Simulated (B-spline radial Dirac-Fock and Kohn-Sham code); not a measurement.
Two-hole binding energies of Ac¹⁸⁺

System: Ac¹⁸⁺, [Xe] 4f14 5d3.

The computed values come from a radial atomic solver: Dirac-Fock ΔSCF + Breit + QED. U is the two-hole binding energy less the two single-hole energies, the effective repulsion of the holes after relaxation. Each two-hole energy is an average over J within one jj subconfiguration.

| holes | E(a) (eV) | E(b) (eV) | E(ab) (eV) | U (eV) |
| --- | --- | --- | --- | --- |
| 1s⁻¹ 2p3/2⁻¹ | 107142.7 | 16258.9 | 123848.8 | 447.2 |
| 1s⁻¹ 3p3/2⁻¹ | 107142.7 | 4303.5 | 111603.5 | 157.3 |
| 2s⁻¹ 2p3/2⁻¹ | 20240.8 | 16258.9 | ? | ? |
| 2p1/2⁻¹ 3s⁻¹ | 19471.4 | 5390.6 | 25003.9 | 141.9 |
| 2s⁻¹ 3p3/2⁻¹ | 20240.8 | 4303.5 | 24676.6 | 132.2 |
| 2p1/2⁻¹ 3p3/2⁻¹ | 19471.4 | 4303.5 | 23913.8 | 138.9 |
| 2p1/2⁻¹ 3d3/2⁻¹ | 19471.4 | 3753.8 | 23372.7 | 147.6 |
| 2p3/2⁻¹ 3d5/2⁻¹ | 16258.9 | 3603.0 | 20001.9 | 140.0 |
| 3p1/2⁻² | 5044.6 | 5044.6 | 10205.3 | 116.1 |
| 3d3/2⁻² | 3753.8 | 3753.8 | 7622.5 | 115.0 |
| 4d5/2⁻² | 1015.4 | 1015.4 | 2080.9 | 50.2 |
| 4f5/2⁻¹ 4f7/2⁻¹ | 687.5 | 678.7 | 1418.5 | 52.3 |
| 5p1/2⁻¹ 5p3/2⁻¹ | 557.7 | 508.7 | 1095.6 | 29.3 |
| 5p3/2⁻² | 508.7 | 508.7 | 1046.2 | 28.8 |

Q: Give the missing two-hole energy and U.

A: E(ab) = 36777.1 eV and U = 277.3 eV.
